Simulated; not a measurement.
Program: an electronic-structure code.

The input (input.yaml):

```yaml
crystal:
  periodic: [false, false, false]
  atoms:
    - { symbol: C, position_ang: [-0.932263, -0.589425, 1.117897] }
    - { symbol: C, position_ang: [-0.006458, -0.038483, 0.049093] }
    - { symbol: C, position_ang: [1.42716, -0.544239, 0.148765] }
    - { symbol: Si, position_ang: [-0.612105, 0.455303, -1.686566] }
    - { symbol: C, position_ang: [-0.102213, 1.444506, -0.190116] }
    - { symbol: S, position_ang: [0.059288, 2.770237, 0.702869] }
    - { symbol: H, position_ang: [-0.576738, -0.284052, 2.116876] }
    - { symbol: H, position_ang: [-0.959417, -1.689487, 1.078299] }
    - { symbol: H, position_ang: [-1.961479, -0.217554, 1.003641] }
    - { symbol: H, position_ang: [2.073589, -0.131371, -0.640961] }
    - { symbol: H, position_ang: [1.455948, -1.642314, 0.073992] }
    - { symbol: H, position_ang: [1.858585, -0.245147, 1.119584] }
    - { symbol: H, position_ang: [0.320389, 0.290064, -2.832924] }
    - { symbol: H, position_ang: [-2.057185, 0.392763, -2.031748] }
magnetization:
  spin_polarized: true
  initial_magnetization: 1
basis:
  gaussian: { orbitals: def2-SVP }
hamiltonian:
  xc: pbe0
neb:
  order_check: false
  images: 5
  f_tol: 0.05
  max_iterations: 8
  final_atoms:
    - { symbol: C, position_ang: [-0.90718866, -0.49760554, 1.182703] }
    - { symbol: C, position_ang: [-0.00668412, -0.0344019, 0.05261163] }
    - { symbol: C, position_ang: [1.42415578, -0.54952171, 0.14774508] }
    - { symbol: Si, position_ang: [-0.65048973, 0.34209582, -1.69885744] }
    - { symbol: C, position_ang: [-0.09232653, 1.42867055, -0.2896382] }
    - { symbol: S, position_ang: [0.09697551, 2.8124024, 0.5044572] }
    - { symbol: H, position_ang: [-0.52088327, -0.12567459, 2.14706829] }
    - { symbol: H, position_ang: [-0.94564723, -1.59729399, 1.22292962] }
    - { symbol: H, position_ang: [-1.93564746, -0.12319425, 1.07023956] }
    - { symbol: H, position_ang: [1.88574905, -0.18911318, 1.08319936] }
    - { symbol: H, position_ang: [2.05246803, -0.20047156, -0.68616478] }
    - { symbol: H, position_ang: [1.43927798, -1.65039608, 0.14887341] }
    - { symbol: H, position_ang: [0.25146669, 0.07800256, -2.85101535] }
    - { symbol: H, position_ang: [-2.10412504, 0.27730246, -2.00545039] }
  initial_path:
    images:
      - { positions_ang: [[-0.932263, -0.589425, 1.117897], [-0.006458, -0.038483, 0.049093], [1.42716, -0.544239, 0.148765], [-0.612105, 0.455303, -1.686566], [-0.102213, 1.444506, -0.190116], [0.059288, 2.770237, 0.702869], [-0.576738, -0.284052, 2.116876], [-0.959417, -1.689487, 1.078299], [-1.961479, -0.217554, 1.003641], [2.073589, -0.131371, -0.640961], [1.455948, -1.642314, 0.073992], [1.858585, -0.245147, 1.119584], [0.320389, 0.290064, -2.832924], [-2.057185, 0.392763, -2.031748]] }
      - { positions_ang: [[-0.91161873, -0.56800588, 1.12755702], [0.05217259, 0.08199483, 0.17892152], [1.42735101, -0.51164002, 0.15318746], [-0.62012934, 0.51179473, -1.70718394], [-0.12243664, 1.43888062, -0.2527775], [0.04082054, 2.84470735, 0.50481154], [-0.56242377, -0.45267194, 2.1194569], [-1.01915807, -1.58213416, 0.90703837], [-1.91407714, -0.10000568, 1.11235893], [2.15072685, -0.0958627, -0.19953117], [1.51512632, -1.28755561, -0.24492553], [1.68720668, -0.65995272, 0.95159451], [0.29476953, 0.14886116, -2.73440097], [-2.03122882, 0.20239101, -1.88740614]] }
      - { positions_ang: [[-0.89097447, -0.54658676, 1.13721704], [0.11080318, 0.20247267, 0.30875005], [1.42754201, -0.47904103, 0.15760993], [-0.62815369, 0.56828646, -1.72780188], [-0.14266028, 1.43325523, -0.31543899], [0.02235308, 2.9191777, 0.30675408], [-0.54810955, -0.62129188, 2.1220378], [-1.07889915, -1.47478133, 0.73577774], [-1.86667528, 0.01754265, 1.22107686], [2.2278647, -0.06035439, 0.24189865], [1.57430465, -0.93279722, -0.56384306], [1.51582837, -1.07475844, 0.78360502], [0.26915006, 0.00765832, -2.63587795], [-2.00527263, 0.01201902, -1.74306428]] }
      - { positions_ang: [[-0.8703302, -0.52516763, 1.14687706], [0.16943376, 0.3229505, 0.43857857], [1.42773302, -0.44644205, 0.16203239], [-0.63617803, 0.6247782, -1.74841982], [-0.16288392, 1.42762985, -0.37810049], [0.00388562, 2.99364804, 0.10869661], [-0.53379532, -0.78991182, 2.1246187], [-1.13864022, -1.36742849, 0.56451712], [-1.81927342, 0.13509097, 1.32979479], [2.30500255, -0.02484609, 0.68332848], [1.63348297, -0.57803883, -0.88276059], [1.34445005, -1.48956415, 0.61561553], [0.24353059, -0.13354453, -2.53735492], [-1.97931645, -0.17835297, -1.59872242]] }
      - { positions_ang: [[-0.88261635, -0.51598027, 1.15881904], [0.1107278, 0.20383303, 0.30992293], [1.42654061, -0.48080194, 0.15726995], [-0.6409486, 0.53055074, -1.73189903], [-0.13936479, 1.42797675, -0.34861306], [0.03491559, 2.93323283, 0.24061681], [-0.5294913, -0.56849941, 2.1321019], [-1.07430923, -1.44405032, 0.78398795], [-1.85806477, 0.0489959, 1.24327638], [2.16525138, -0.07960178, 0.81661877], [1.77314466, -0.45218307, -0.81722865], [1.37605936, -1.5431748, 0.46003482], [0.24617596, -0.06302883, -2.6419084], [-2.02091931, -0.02646783, -1.73429841]] }
      - { positions_ang: [[-0.89490251, -0.50679291, 1.17076102], [0.05202184, 0.08471557, 0.18126728], [1.42534819, -0.51516182, 0.15250752], [-0.64571916, 0.43632328, -1.71537823], [-0.11584566, 1.42832365, -0.31912563], [0.06594555, 2.87281761, 0.372537], [-0.52518728, -0.347087, 2.13958509], [-1.00997823, -1.52067216, 1.00345879], [-1.89685611, -0.03709918, 1.15675797], [2.02550022, -0.13435748, 0.94990907], [1.91280634, -0.32632731, -0.75169671], [1.40766867, -1.59678544, 0.30445412], [0.24882132, 0.00748687, -2.74646187], [-2.06252217, 0.12541731, -1.8698744]] }
      - { positions_ang: [[-0.90718866, -0.49760554, 1.182703], [-0.00668412, -0.0344019, 0.05261163], [1.42415578, -0.54952171, 0.14774508], [-0.65048973, 0.34209582, -1.69885744], [-0.09232653, 1.42867055, -0.2896382], [0.09697551, 2.8124024, 0.5044572], [-0.52088327, -0.12567459, 2.14706829], [-0.94564723, -1.59729399, 1.22292962], [-1.93564746, -0.12319425, 1.07023956], [1.88574905, -0.18911318, 1.08319936], [2.05246803, -0.20047156, -0.68616478], [1.43927798, -1.65039608, 0.14887341], [0.25146669, 0.07800256, -2.85101535], [-2.10412504, 0.27730246, -2.00545039]] }
```

Launched with:

```bash
$ dft run input.yaml --threads 2 --pin off --max-ram 3072MiB --backend cpu --events-out ev --progress --plain --runs-dir out
```

Problem. Does this input run?

Solution. The program refused the input.

```
Error: a molecule whose nuclei and cores have a total charge of 62 cannot have a net charge of 0 together with 1 unpaired electrons
```

The PBE0/def2-SVP path search behind this (14 atoms in its input) lasted 0.03 s of wall time on 2 threads of Arm Neoverse V2. The host was shared with other jobs. The program was a development build.
